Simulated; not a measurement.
Reactions of `[OH][SbH][NH][SiH3]`.

Computed with an electronic-structure code on PBE0-D4/def2-TZVP structures; ΔE is electronic, products minus reactants. CCSD(T)/CBS is the MP2 limit (def2-TZVPP, def2-QZVPP) plus CCSD(T) − MP2 in def2-TZVPP, frozen cores. This one scheme is used for every species, atoms too. DFT in def2-TZVPP. Open shells (•) are unrestricted, without spin–orbit coupling. Spin–orbit coupling would lower the free atoms: a little for O, Si. Elements past krypton have def2 core potentials. Bonds to Ge, Sb are less sure, by a few kJ/mol each and by 10 to 20 or more in all where they break to atoms, as the def2 sets lack core-valence functions. Scalar relativity is left out up to krypton. Each species was taken in one conformer, which may not be the lowest.

| reaction | ωB97X-V (kJ/mol) | PBE-D4 (kJ/mol) |
| --- | --- | --- |
| `[OH][SbH][NH][SiH3]` + H₂ → `[SiH3][NH][SbH2]` + H₂O | 7 | 11 |
| `[OH][SbH][NH][SiH3]` → `N[SiH2][SbH][OH]` | -2 | -14 |
| `[OH][SbH][NH][SiH3]` + `[SiH3][NH][GeH3]` → `[SiH3][NH][SbH2]` + `[OH][GeH2][NH][SiH3]` | -17 | -11 |
| `[OH][SbH][NH][SiH3]` + `[OH][GeH2][O][SiH3]` → `[SiH3][O][GeH2][O][SiH3]` + `[NH2][SbH][OH]` | -39 | -32 |
| `[OH][SbH][NH][SiH3]` + `CC` → `C[CH2][SbH][OH]` + `N[SiH3]` | 43 | 40 |
| `[OH][SbH][NH][SiH3]` → 6 H• + N• + O• + Sb• + Si• | 3057 | 3051 |
| `[OH][SbH][NH][SiH3]` → `[NH2][SbH][OH]` + `[SiH2]` | 306 | 293 |
| `[OH][SbH][NH][SiH3]` + H₂O → `[OH][SbH][OH]` + `N[SiH3]` | -9 | -8 |
| `[OH][SbH][NH][SiH3]` + `[OH][Al]([SH])[Cl]` → `[SiH3][O][Al]([SH])[Cl]` + `[NH2][SbH][OH]` | -46 | -38 |
| `[OH][SbH][NH][SiH3]` + NH₃ → `[NH2][SbH][OH]` + `N[SiH3]` | 17 | 19 |

Task: Give the CCSD(T)/CBS values in the same order. (Estimate.)

Result: the program gave: 8, -2, -14, -38, 40, 3043, 298, -1, -45, 22 kJ/mol.

Largest T1 diagnostic: 0.015, for `[OH][SbH][OH]`.

Wall-clock times of runs on species here (2 to 13 atoms): PBE-D4/def2-TZVPP single point (18 runs), 0.1 to 4 s each; wB97X-V/def2-TZVPP single point (18 runs), 0.15 to 13 s each; PBE0-D4/def2-TZVP relaxation (18 runs), 0.15 to 55 s each; CCSD(T)/def2-TZVPP single point (18 runs), 0.1 s to 4.9 min each. They ran on 2 to 8 threads of various AMD EPYC and Arm Neoverse processors (where recorded). Some hosts were shared, so the times are rough. The program was a development build.
